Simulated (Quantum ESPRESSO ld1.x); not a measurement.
Input (ld1.x (Quantum ESPRESSO 7.5)):

```
 &input
    zed=101.0,
    iswitch=1,
    rel=2,
    dft='RXC-VWN',
    config='[Kr] 4d8 5s0 5p0',
    rel_dist='energy',
    lsmall=.true.,
    prefix='ld1',
    max_out_wfc=37,
    file_charge='ld1.rho',
 /
```

Output (excerpt):

```
     Program LD1 v.7.5 starts

     --------------------------- All-electron run ----------------------------

     dirac relativistic calculation

     atomic number is101.00
     dft =RXC-VWN   lsd =0 sic =0 latt =0  beta=0.20 tr2=1.0E-14
     Exchange-correlation= RXC-VWN
                           (   3   2   0   0   0   0   0)
     mesh =2153 r(mesh) =  99.57185 a.u. xmin = -8.00 dx = 0.00800
     1 Ry =  13.60569312 eV, c = 137.03599908

     n l j   nl                  e(Ry)          e(Ha)          e(eV)
     Spin orbit split results
     1 0 0.5 1S 1( 2.00)    -10884.8577     -5442.4289   -148096.0340
     2 0 0.5 2S 1( 2.00)     -2292.4720     -1146.2360    -31190.6702
     2 1 0.5 2P 1( 2.00)     -2223.1823     -1111.5911    -30247.9355
     2 1 1.5 2P 1( 4.00)     -1777.4953      -888.7477    -24184.0557
     3 0 0.5 3S 1( 2.00)      -758.4861      -379.2431    -10319.7293
     3 1 0.5 3P 1( 2.00)      -728.0373      -364.0187     -9905.4526
     3 1 1.5 3P 1( 4.00)      -620.4911      -310.2456     -8442.2120
     4 0 0.5 4S 1( 2.00)      -342.8617      -171.4309     -4664.8713
     4 1 0.5 4P 1( 2.00)      -329.1581      -164.5790     -4478.4239
     4 1 1.5 4P 1( 4.00)      -294.0657      -147.0328     -4000.9671
     3 2 1.5 3D 1( 4.00)      -575.9238      -287.9619     -7835.8421
     3 2 2.5 3D 1( 6.00)      -555.2109      -277.6055     -7554.0292
     4 2 1.5 4D 1( 4.00)      -273.9802      -136.9901     -3727.6907
     4 2 2.5 4D 1( 4.00)      -267.2041      -133.6020     -3635.4968
     5 0 0.5 5S 1( 0.00)      -193.4071       -96.7036     -2631.4378
     5 1 0.5 5P 1( 0.00)      -186.7799       -93.3899     -2541.2699
     5 1 1.5 5P 1( 0.00)      -171.7609       -85.8805     -2336.9263
     Averaged results
     1 0     1S 1( 2.00)    -10884.8577     -5442.4289   -148096.0340
     2 0     2S 1( 2.00)     -2292.4720     -1146.2360    -31190.6702
     2 1     2P 1( 6.00)     -1926.0576      -963.0288    -26205.3490
     3 0     3S 1( 2.00)      -758.4861      -379.2431    -10319.7293
     3 1     3P 1( 6.00)      -656.3399      -328.1699     -8929.9588
     4 0     4S 1( 2.00)      -342.8617      -171.4309     -4664.8713
     4 1     4P 1( 6.00)      -305.7631      -152.8816     -4160.1194
     3 2     3D 1(10.00)      -563.4960      -281.7480     -7666.7543
     4 2     4D 1( 8.00)      -269.9145      -134.9573     -3672.3743
     5 0     5S 1( 0.00)      -193.4071       -96.7036     -2631.4378
     5 1     5P 1( 0.00)      -176.7672       -88.3836     -2405.0409

     final scf error:  7.2E-15 reached in  43 iterations

     Etot =  -66575.144286 Ry,  -33287.572143 Ha, -905800.982775 eV

     Ekin =   87956.578737 Ry,   43978.289368 Ha, 1196710.218437 eV
     Encl = -166909.536375 Ry,  -83454.768187 Ha,-2270919.931213 eV
     Eh   =   13033.508692 Ry,    6516.754346 Ha,  177329.919582 eV
     Exc  =    -655.695340 Ry,    -327.847670 Ha,   -8921.189581 eV
```

Run on one thread of a shared host, so times are rough (Intel(R) Xeon(R) Processor @ 2.60GHz): 0.85 s of CPU time, 0.89 s wall, 43 iterations on 2153 mesh points.
